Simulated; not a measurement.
Task: All-electron atom: Cm+ in [Rn] 5f7.5 7s1.5 (fractional occupations, a model configuration). Method: scalar-relativistic Kohn-Sham, LDA (Slater exchange, Perdew-Wang correlation), spin-polarised, spherical densities, finite nucleus; open shells are filled with parallel spins first (spin-orbit coupling, left out, can overturn this in heavy ions); Fermi nuclear charge, rms radius 5.8153 fm; computed with a radial shooting solver on a logarithmic mesh with Libxc functionals. Some entries of the table are withheld. Estimate them.

orbital  occ.  eigenvalue (eV)  <r^2> (bohr^2)
1s up       1        -128613.2       0.0002320
1s down     1        -128613.2       0.0002320
2s up       1        -24457.46        0.003445
2s down     1        -24457.42        0.003445
2p up       3        -20025.78        0.003150
2p down     3        -20025.74        0.003150
3s up       1        -6265.890         0.02208
3s down     1        -6265.161         0.02207
3p up       3        -5047.746         0.02406
3p down     3        -5046.988         0.02406
3d up       5        -4054.665         0.02010
3d down     5        -4054.050         0.02010
4s up       1        -1641.099          0.1009
4s down     1        -1640.555          0.1009
4p up       3        -1243.604          0.1191
4p down     3        -1243.099          0.1191
4d up       5        -866.3256          0.1293
4d down     5        -865.7705          0.1292
4f up       7        -475.0236          0.1251
4f down     7        -474.2504          0.1250
5s up       1        -378.7467          0.4210
5s down     1        -376.3487          0.4193
5p up       3        -252.9707          0.5394
5p down     3        -249.9751          0.5367
5d up       5        -126.9467          0.7387
5d down     5        -123.4380          0.7356
6s up       1         -62.8148           2.023
6s down     1         -59.5106           2.061
6p up       3         -32.8699             (1)
6p down     3         -30.3830             (2)
5f up       7         -13.4125             (3)
7s up       1         -10.4004           13.69
5f down   0.5         -10.0118             (4)
7s down   0.5          -9.6472           14.58

Result: 
(1) 6p up <r^2> (bohr^2): 3.182
(2) 6p down <r^2> (bohr^2): 3.304
(3) 5f up <r^2> (bohr^2): 1.884
(4) 5f down <r^2> (bohr^2): 2.089

Run time: the run behind this took 0.45 s of wall time on one thread (processor not recorded).
